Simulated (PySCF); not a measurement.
These compounds are isomers of formula C5H11OP.

A. SMILES CC(=O)CP(C)C
B. SMILES C=C(C)P(C)(C)=O
C. `O=[PH]1CCCCC1`
D. `InChI=1S/C5H11OP/c1-5(2)7(6)3-4-7/h5H,3-4H2,1-2H3`

Spectrum 1. 13C{1H} NMR (computed): δ 151.1 (C), 136.8 (CH2), 21.6 (CH3), 19.1 (CH3).

Spectrum 2. 13C{1H} NMR (computed): δ 34.3 (CH2), 30.9 (CH2), 26.1 (CH2).

Spectrum 3. 13C{1H} NMR (computed): δ 34.0 (CH), 18.1 (CH3), 8.2 (CH2).

Spectrum 4. 13C{1H} NMR (computed): δ 209.4 (C), 54.9 (CH2), 31.9 (CH3), 18.4 (CH3).

PySCF 2.14.0 with density-fitted response routines calculation with geometry from GFN2-xTB and σ from GIAO-PBE0/pcSseg-1; gas phase, relativity neglected, fast rotation and ring inversion assumed for equivalent nuclei, one conformer.

Chemical shifts δ = σref − σ; 13C (σ = 186.93 ppm) vs TMS, all at this level. Splittings of carbon signals by F and P are missing where no couplings were computed. Shifts are as computed. Against solution values, carbons near 30 ppm lie about +3 ppm off and those near 130 ppm about +5 ppm. Of 1211 compounds with measured shifts, 218 miss one by over three times the rms of a fit or turn the order of signals round; such compounds aren't used in these exercises.

**Question.** Which spectrum belongs to which compound?

**Answer.** 1–B, 2–C, 3–D, 4–A.

- Spectrum 1 (B): 4 13C signals; δC 151.1 is a fully substituted alkene carbon; δC 136.8 is a terminal =CH2 carbon.
- Spectrum 2 (C): 3 13C signals; δC 30.9 is an sp3 CH2 in a ring; δC 26.1 is an sp3 CH2 in a ring.
- Spectrum 3 (D): 3 13C signals; δC 18.1 is a methyl carbon; δC 8.2 is a three-membered-ring carbon.
- Spectrum 4 (A): 4 13C signals; δC 209.4 is a ketone carbonyl carbon; δC 54.9 is an sp3 CH2 bonded to P, α to a carbonyl.

Run times: 4 timed runs behind this (PBE0/pcSseg-1 NMR shielding; inputs of 18 atoms) took 24 s to 1.9 min of wall time each, on one thread of Arm Neoverse V1 or Intel Xeon Platinum 8488C (where recorded). Some hosts were shared, so the times are rough.
